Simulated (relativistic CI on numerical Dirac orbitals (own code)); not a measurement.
Electric-dipole transitions in Ra³²⁺

Calculated at this level of theory: Dirac-Coulomb-Breit CI, orbitals from a KLI potential per configuration, model QED, unscaled Slater integrals (own radial code, finite nucleus).

Configuration list (outside the closed core [Ar] 3d10): 4s²4p⁶4d¹⁰4f¹⁰, 4s²4p⁶4d¹⁰4f⁹5s, 4s²4p⁶4d⁹4f¹¹, 4s²4p⁶4d¹⁰4f⁸5s², 4s²4p⁶4d⁸4f¹², 4s²4p⁵4d¹⁰4f¹¹, 4s4p⁶4d¹⁰4f¹¹, 4s²4p⁴4d¹⁰4f¹², 4s²4p⁶4d¹⁰4f⁹6s, 4p⁶4d¹⁰4f¹², 4s4p⁶4d⁹4f¹², 4s4p⁵4d¹⁰4f¹². Levels of other configurations are missing.

| λ vac (nm) | Lower | Upper | A (s⁻¹) | log gf | S velocity/length |
| --- | --- | --- | --- | --- | --- |
| 6.2518 | 4s²4p⁶4d¹⁰4f¹⁰ ⁵I8 [1] | 4s²4p⁶4d¹⁰4f⁹5s ³K°8 [195] | 4.70e+04 | -6.33 | 2.70 |
| 6.2619 | 4s²4p⁶4d¹⁰4f¹⁰ ⁵I8 [1] | 4s²4p⁶4d¹⁰4f⁹5s ⁵I°7 [192] | 3.61e+04 | -6.50 | 2.45 |
| 6.2874 | 4s²4p⁶4d¹⁰4f¹⁰ ⁵I8 [1] | 4s²4p⁶4d¹⁰4f⁹5s ³L°8 [185] | 4.57e+04 | -6.34 | 2.65 |
| 6.3208 | 4s²4p⁶4d¹⁰4f¹⁰ ⁵I8 [1] | 4s²4p⁶4d¹⁰4f⁹5s ¹L°8 [177] | 4.61e+04 | -6.33 | 2.75 |
| 6.4431 | 4s²4p⁶4d¹⁰4f¹⁰ ³G5 [2] | 4s²4p⁶4d¹⁰4f⁹5s ⁵G°5 [187] | 5.29e+04 | -6.44 | 2.92 |
| 6.4548 | 4s²4p⁶4d¹⁰4f¹⁰ ⁵I8 [1] | 4s²4p⁶4d¹⁰4f⁹5s ³K°8 [151] | 4.95e+04 | -6.28 | 3.00 |
| 6.4708 | 4s²4p⁶4d¹⁰4f¹⁰ ³G5 [2] | 4s²4p⁶4d¹⁰4f⁹5s ³H°6 [183] | 6.61e+04 | -6.27 | 3.08 |
| 6.4872 | 4s²4p⁶4d¹⁰4f¹⁰ ⁵I7 [5] | 4s²4p⁶4d¹⁰4f⁹5s ⁵K°7 [199] | 6.15e+04 | -6.24 | 2.97 |
| 6.5152 | 4s²4p⁶4d¹⁰4f¹⁰ ³D2 [3] | 4s²4p⁶4d¹⁰4f⁹5s ⁵F°3 [181] | 1.01e+05 | -6.35 | 3.12 |
| 6.5166 | 4s²4p⁶4d¹⁰4f¹⁰ ⁵I7 [5] | 4s²4p⁶4d¹⁰4f⁹5s ⁵I°7 [192] | 1.13e+05 | -5.97 | 3.08 |
| 6.5968 | 4s²4p⁶4d¹⁰4f¹⁰ ³G5 [2] | 4s²4p⁶4d¹⁰4f⁹5s ⁵H°5 [157] | 4.41e+04 | -6.50 | 2.82 |
| 6.6198 | 4s²4p⁶4d¹⁰4f¹⁰ ³G5 [2] | 4s²4p⁶4d¹⁰4f⁹5s ⁵F°5 [153] | 6.14e+04 | -6.35 | 3.07 |
| 6.6226 | 4s²4p⁶4d¹⁰4f¹⁰ ⁵I8 [1] | 4s²4p⁶4d¹⁰4f⁹5s ⁵K°9 [130] | 2.48e+04 | -6.51 | 3.32 |
| 6.6382 | 4s²4p⁶4d¹⁰4f¹⁰ ³K8 [8] | 4s²4p⁶4d¹⁰4f⁹5s ³K°8 [195] | 5.63e+04 | -6.20 | 3.30 |
| 6.6496 | 4s²4p⁶4d¹⁰4f¹⁰ ³K8 [8] | 4s²4p⁶4d¹⁰4f⁹5s ⁵I°7 [192] | 5.37e+04 | -6.27 | 2.78 |
| 6.6666 | 4s²4p⁶4d¹⁰4f¹⁰ ³G5 [2] | 4s²4p⁶4d¹⁰4f⁹5s ³H°6 [146] | 5.19e+04 | -6.35 | 3.32 |
| 6.6692 | 4s²4p⁶4d¹⁰4f¹⁰ ³H6 [4] | 4s²4p⁶4d¹⁰4f⁹5s ³G°5 [160] | 1.22e+05 | -6.05 | 2.94 |
| 6.6749 | 4s²4p⁶4d¹⁰4f¹⁰ ⁵I5 [9] | 4s²4p⁶4d¹⁰4f⁹5s ³G°5 [191] | 1.12e+05 | -6.08 | 3.05 |
| 6.7112 | 4s²4p⁶4d¹⁰4f¹⁰ ³G4 [11] | 4s²4p⁶4d¹⁰4f⁹5s ⁵H°4 [190] | 1.23e+05 | -6.13 | 3.25 |
| 6.7341 | 4s²4p⁶4d¹⁰4f¹⁰ ³F4 [7] | 4s²4p⁶4d¹⁰4f⁹5s ³F°4 [163] | 1.16e+05 | -6.15 | 3.14 |
| 6.7376 | 4s²4p⁶4d¹⁰4f¹⁰ ³H6 [4] | 4s²4p⁶4d¹⁰4f⁹5s ⁵G°6 [148] | 6.09e+04 | -6.27 | 3.28 |
| 6.7413 | 4s²4p⁶4d¹⁰4f¹⁰ ⁵S2 [10] | 4s²4p⁶4d¹⁰4f⁹5s ⁵F°3 [181] | 1.31e+05 | -6.20 | 3.27 |
| 6.7614 | 4s²4p⁶4d¹⁰4f¹⁰ ³L9 [16] | 4s²4p⁶4d¹⁰4f⁹5s ³K°8 [195] | 8.06e+04 | -6.03 | 3.27 |
| 6.7649 | 4s²4p⁶4d¹⁰4f¹⁰ ³F4 [6] | 4s²4p⁶4d¹⁰4f⁹5s ⁵F°5 [153] | 6.49e+04 | -6.31 | 3.52 |
| 6.7737 | 4s²4p⁶4d¹⁰4f¹⁰ ³F4 [7] | 4s²4p⁶4d¹⁰4f⁹5s ⁵H°5 [157] | 7.28e+04 | -6.26 | 3.21 |
| 6.8045 | 4s²4p⁶4d¹⁰4f¹⁰ ⁵I7 [5] | 4s²4p⁶4d¹⁰4f⁹5s ⁵H°7 [140] | 5.63e+04 | -6.23 | 3.21 |
| 6.8224 | 4s²4p⁶4d¹⁰4f¹⁰ ⁵F3 [13] | 4s²4p⁶4d¹⁰4f⁹5s ³F°4 [173] | 1.44e+05 | -6.04 | 3.63 |
| 6.8445 | 4s²4p⁶4d¹⁰4f¹⁰ ³G4 [11] | 4s²4p⁶4d¹⁰4f⁹5s ⁵F°4 [162] | 9.90e+04 | -6.20 | 3.27 |
| 6.8756 | 4s²4p⁶4d¹⁰4f¹⁰ ³G5 [2] | 4s²4p⁶4d¹⁰4f⁹5s ⁷H°5 [123] | 4.13e+04 | -6.49 | 2.96 |
| 6.9121 | 4s²4p⁶4d¹⁰4f¹⁰ ³D2 [3] | 4s²4p⁶4d¹⁰4f⁹5s ⁵G°2 [122] | 1.52e+05 | -6.26 | 3.14 |
| 6.9313 | 4s²4p⁶4d¹⁰4f¹⁰ ³D2 [3] | 4s²4p⁶4d¹⁰4f⁹5s ⁵G°3 [121] | 7.04e+04 | -6.45 | 3.34 |
| 7.0208 | 4s²4p⁶4d¹⁰4f¹⁰ ³F4 [7] | 4s²4p⁶4d¹⁰4f⁹5s ⁵P°3 [128] | 1.35e+05 | -6.16 | 2.97 |
| 7.0484 | 4s²4p⁶4d¹⁰4f¹⁰ ³G5 [2] | 4s²4p⁶4d¹⁰4f⁹5s ³G°5 [113] | 1.75e+05 | -5.84 | 3.26 |
| 7.1054 | 4s²4p⁶4d¹⁰4f¹⁰ ⁵I8 [1] | 4s²4p⁶4d¹⁰4f⁹5s ⁷H°8 [108] | 2.75e+04 | -6.45 | 3.56 |
| 7.1329 | 4s²4p⁶4d¹⁰4f¹⁰ ³G5 [2] | 4s²4p⁶4d¹⁰4f⁹5s ⁵G°6 [111] | 1.06e+05 | -5.98 | 3.80 |
| 7.1981 | 4s²4p⁶4d¹⁰4f¹⁰ ¹L8 [29] | 4s²4p⁶4d¹⁰4f⁹5s ³K°7 [155] | 1.12e+05 | -5.88 | 3.38 |
| 7.2001 | 4s²4p⁶4d¹⁰4f¹⁰ ³M10 [21] | 4s²4p⁶4d¹⁰4f⁹5s ³L°9 [139] | 7.80e+04 | -5.94 | 3.85 |
| 7.2132 | 4s²4p⁶4d¹⁰4f¹⁰ ³F4 [6] | 4s²4p⁶4d¹⁰4f⁹5s ³G°5 [113] | 1.77e+05 | -5.82 | 4.03 |
| 7.2507 | 4s²4p⁶4d¹⁰4f¹⁰ ³F4 [7] | 4s²4p⁶4d¹⁰4f⁹5s ³G°5 [113] | 8.24e+04 | -6.15 | 3.67 |
| 7.2662 | 4s²4p⁶4d¹⁰4f¹⁰ ⁵F3 [13] | 4s²4p⁶4d¹⁰4f⁹5s ⁷F°4 [118] | 9.74e+04 | -6.16 | 4.10 |
| 7.2835 | 4s²4p⁶4d¹⁰4f¹⁰ ³F4 [7] | 4s²4p⁶4d¹⁰4f⁹5s ³F°4 [112] | 1.65e+05 | -5.93 | 3.66 |
| 7.3555 | 4s²4p⁶4d¹⁰4f¹⁰ ³F4 [7] | 4s²4p⁶4d¹⁰4f⁹5s ⁵F°5 [110] | 5.82e+04 | -6.28 | 3.94 |
| 7.4316 | 4s²4p⁶4d¹⁰4f¹⁰ ⁵I5 [9] | 4s²4p⁶4d¹⁰4f⁹5s ⁵G°6 [111] | 6.79e+04 | -6.14 | 4.54 |
| 7.4729 | 4s²4p⁶4d¹⁰4f¹⁰ ⁵G6 [12] | 4s²4p⁶4d¹⁰4f⁹5s ⁵G°6 [111] | 9.47e+04 | -5.99 | 4.53 |
| 7.5610 | 4s²4p⁶4d¹⁰4f¹⁰ ⁵G5 [17] | 4s²4p⁶4d¹⁰4f⁹5s ⁵G°6 [111] | 1.11e+05 | -5.91 | 4.84 |

Terms are leading LS components. Brackets give the number of a level in order of energy, since labels repeat. The list gives strong lines, with weight on those to low levels, among the lowest 200 of 2897 levels, so that lines to higher ones, which can be the strongest, are missing. Levels whose partners in the same complex of configurations lie outside the list can be far off, and so can their lines. Rates are taken at the computed energies, electric ones in the length gauge. A velocity-to-length ratio far from 1 marks an uncertain rate.

At this charge energies of transitions that change n are usually good to better than 1 %, and those within a shell (Δn = 0) to a few per cent. Terms inside the open d or f shell come out 10 to 20 % too wide with unscaled integrals.

LS names give the leading component of a level, which can be under half, so a name can repeat, a term be missing and a line seem to break the LS rules.

Time and hardware: the run behind this took 2.3 s on one thread (processor not recorded).
